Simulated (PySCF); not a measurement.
CH5N3OSi. Atoms are numbered in the order given.

```xyz
11

N      2.5368     0.6554     1.4430
C      1.7832     0.2490     0.6561
O      0.9759    -0.1946    -0.2253
Si    -0.7463    -0.2983    -0.0157
N     -1.5720     1.1833     0.0201
N     -1.1354    -1.1522    -1.4328
H     -0.8936    -0.9085     1.3300
H     -1.7407     1.6762     0.8886
H     -1.6308     1.7883    -0.7908
H     -2.0949    -1.2849    -1.7248
H     -0.5035    -1.8366    -1.8297
```

Geometry: PBE0-D3(BJ)/def2-SVP. This is a generated structure with no PubChem entry under its InChIKey; it may be hypothetical. Other conformers were not sampled.

Calculation: ωB97X/def2-TZVP (PySCF).

ESP charges are fitted to the potential on shells at 1.4 to 2.0 van der Waals radii. Atomic charges (e):

```tsv
atom	ESP fit	meta-Löwdin
N1	-0.53	-0.33
C2	___	0.30
O3	-0.24	-0.52
Si4	0.82	1.18
N5	___	-0.74
N6	___	-0.75
H7	-0.10	-0.14
H8	___	0.25
H9	___	0.25
H10	___	0.25
H11	___	0.25
```

Q: Some entries are withheld; supply them. (Estimate from the structure and the level; the computed values follow.)

A: 
- C2, ESP fit: 0.42
- N5, ESP fit: -0.99
- N6, ESP fit: -1.00
- H8, ESP fit: 0.39
- H9, ESP fit: 0.42
- H10, ESP fit: 0.42
- H11, ESP fit: 0.39

Computed Mayer and Wiberg (Löwdin basis) orders of the bonds:
| bond | Mayer | Wiberg |
|---|---|---|
| N1–C2 | 2.96 | 3.34 |
| C2–O3 | 1.21 | 1.91 |
| O3–Si4 | 0.85 | 1.19 |
| Si4–N5 | 1.23 | 1.59 |
| Si4–N6 | 1.19 | 1.56 |
| Si4–H7 | 0.97 | 0.90 |
| N5–H8 | 0.91 | 0.95 |
| N5–H9 | 0.91 | 0.95 |
| N6–H10 | 0.91 | 0.95 |
| N6–H11 | 0.91 | 0.95 |
